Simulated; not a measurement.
Geometry (Å), basis def2-SVPD:
```xyz
2

Sb     0.00000     0.00000    -0.59102
Cl     0.00000     0.00000     1.77307
```

Output of a run of the program:

```
Functional definition: HF
integrals: 0.05 GiB planned
660 factors; integrals over basis functions are off by at most 2.4e-4 eV
mean field: 0.20 GiB planned
mean field evaluation 1: about -19010.7472 eV, gradient 8.3e0 eV
mean field evaluation 2: about -19010.8105 eV, gradient 8.4e0 eV
mean field evaluation 4: about -19011.4968 eV, gradient 1.3e0 eV
mean field evaluation 8: about -19011.5346 eV, gradient 6.9e-2 eV
mean field evaluation 16: about -19010.7472 eV, gradient 8.3e0 eV
mean field evaluation 32: about -19008.3926 eV, gradient 7.4e-2 eV
mean field evaluation 64: about -19008.3927 eV, gradient 4.3e-2 eV
mean field -19011.53482931 eV, -698.6610184961 hartree, gradient 3.8e-6 eV, S^2 2.017641; 1 other end points of the search recorded, 0 dependent functions left out
determinant -19011.53482931 eV, -698.6610184961 hartree, with singles and doubles -19017.69250539 eV, -698.8873089182 hartree
determinant -19008.39290379 eV, -698.5455548627 hartree, with singles and doubles -19014.78487550 eV, -698.7804554906 hartree
14 core orbitals not correlated
reference -19011.53482931 eV, -698.6610184961 hartree; 7, 5 occupied and 38, 40 virtual orbitals, 660 factors
densities: 0.19 GiB planned
second order -5.53461273 eV of doubles, -0.00000000 eV of singles
coupled cluster: 0.16 GiB planned
cycle   1  -6.15513825 eV  change   -9.6e-2 eV  update   2.0e-2
cycle   2  -6.16541304 eV  change   -1.0e-2 eV  update   5.0e-3
cycle   3  -6.16691420 eV  change   -1.5e-3 eV  update   2.3e-3
cycle   4  -6.16739435 eV  change   -4.8e-4 eV  update   5.2e-4
cycle   5  -6.16740183 eV  change   -7.5e-6 eV  update   2.0e-4
cycle   6  -6.16745663 eV  change   -5.5e-5 eV  update   8.7e-5
cycle   7  -6.16746432 eV  change   -7.7e-6 eV  update   3.7e-5
cycle   8  -6.16746587 eV  change   -1.6e-6 eV  update   1.3e-5
cycle   9  -6.16746855 eV  change   -2.7e-6 eV  update   5.0e-6
cycle  10  -6.16746909 eV  change   -5.4e-7 eV  update   1.8e-6
cycle  11  -6.16746948 eV  change   -3.9e-7 eV  update   6.2e-7
perturbative correction -0.18345778 eV, -0.0067419490 hartree
the calculation of the forces begins
Total energy: -19017.88575657 eV, -698.8944107680 hartree
Atom 0 at    -0.000000    -0.000000    -0.591024 Å, force    -0.000000     0.000000    -0.812557 eV/Å
Atom 1 at     0.000000     0.000000     1.773071 Å, force     0.000000    -0.000000     0.812557 eV/Å
Dipole moment:     0.000000    -0.000000    -0.485768 e Å
```

### Question
Write an input that produces this run.

### Answer
This is not unique; one that fits is 
Input:
```yaml
crystal:
  periodic: [false, false, false]
  atoms:
    - {symbol: Sb, position_ang: [-0.00000000, -0.00000000, -0.59102357]}
    - {symbol: Cl, position_ang: [0.00000000, 0.00000000, 1.77307070]}
basis:
  gaussian:
    orbitals: def2-SVPD
magnetization: {spin_polarized: true, initial_magnetization: 2}
correlation: {method: ccsd_t, electrons: outside_noble_gas}
output: {forces: true}
```
